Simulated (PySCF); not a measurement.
C4H11PSi.
SMILES: `C[SiH2]P1C[C@@H]1C`

Theory: TDDFT CAM-B3LYP/def2-SVPD, vertical, gas phase, core orbitals frozen in the response in PySCF 2.14.0, density-fitted response routines. The structure is a single PBE0-D3(BJ)/def2-SVP conformer in the gas phase; no vibrational or solvent corrections.

Computed states:

| state | E (eV) | f |
| --- | --- | --- |
| S1 | 5.44 | 0.0066 |
| S2 | 6.19 | 0.027 |
| S3 | 6.38 | 0.0074 |
| S4 | 6.55 | 0.172 |
| S5 | 6.92 | 0.151 |
| S6 | 7.15 | 0.037 |
| S7 | 7.27 | 0.045 |
| S8 | 7.37 | 0.177 |
| S9 | 7.57 | 0.046 |
| S10 | 7.64 | 0.0063 |

Broadening: Gaussians 0.25 eV wide at half height, area fixed by f = 4.319×10⁻⁹ ∫ε dν̃. The width is an assumption, not a result. The curve ends short of the highest state used, and states not computed would add to its high-energy end.

Problem. Give the broadened spectrum and its maxima.

Solution. 
| E (eV) | ε (L mol⁻¹ cm⁻¹) |
| --- | --- |
| 5.07 | 1 |
| 5.10 | 4 |
| 5.14 | 12 |
| 5.18 | 33 |
| 5.21 | 64 |
| 5.25 | 136 |
| 5.28 | 218 |
| 5.32 | 363 |
| 5.36 | 524 |
| 5.39 | 629 |
| 5.43 | 707 |
| 5.46 | 704 |
| 5.50 | 618 |
| 5.54 | 471 |
| 5.57 | 350 |
| 5.61 | 208 |
| 5.64 | 128 |
| 5.68 | 59 |
| 5.71 | 30 |
| 5.75 | 12 |
| 5.79 | 6 |
| 5.82 | 8 |
| 5.86 | 24 |
| 5.89 | 55 |
| 5.93 | 148 |
| 5.97 | 346 |
| 6.00 | 596 |
| 6.04 | 1087 |
| 6.07 | 1557 |
| 6.11 | 2229 |
| 6.15 | 2795 |
| 6.18 | 3061 |
| 6.22 | 3186 |
| 6.25 | 3200 |
| 6.29 | 3398 |
| 6.33 | 4239 |
| 6.36 | 5557 |
| 6.40 | 8371 |
| 6.43 | 11121 |
| 6.47 | 14972 |
| 6.50 | 17322 |
| 6.54 | 18786 |
| 6.58 | 17841 |
| 6.61 | 15778 |
| 6.65 | 12201 |
| 6.68 | 9741 |
| 6.72 | 7796 |
| 6.76 | 7956 |
| 6.79 | 9376 |
| 6.83 | 12292 |
| 6.86 | 14519 |
| 6.90 | 16481 |
| 6.94 | 16578 |
| 6.97 | 15462 |
| 7.01 | 13081 |
| 7.04 | 11276 |

Maxima: 228 nm (5.44 eV), ε about 710, made up of S1 (100%); 189 nm (6.54 eV), ε about 19000, made up of S4 (98%); 179 nm (6.92 eV), ε about 17000, made up of S5 (97%) (ε in L mol⁻¹ cm⁻¹; maxima over ε = 5, shares over 10%).

Problem. What would ε be at 6.54 eV, the highest of these maxima, with half the width (0.125 eV)?

Solution. About 36800 L mol⁻¹ cm⁻¹ against 18800, a factor of about 1.96; a lone state at its own centre would give exactly 2.

Problem. Coming from long wavelengths, where does ε first pass 100 L mol⁻¹ cm⁻¹?

Solution. At about 237 nm (5.23 eV), 0.21 eV below S1.

Problem. Does any computed singlet lie in the visible range?

Solution. No computed singlet lies in the visible range (380 to 750 nm); the lowest, at 228 nm, stands 2.18 eV above its violet end (3.26 eV).

The vertical ionisation energy (ΔSCF) is 8.80 eV, 1.16 eV above S10.

Without π bonds the low states are Rydberg-like; a valence basis with one diffuse set may place them up to an eV too high.

Time and hardware: the TDDFT CAM-B3LYP/def2-SVPD run behind this (17 atoms in its input) took 1.8 min of wall time on one thread of Intel Xeon 6975P-C, with a peak memory of 1 GiB. The host was shared with other jobs, which can slow a run.
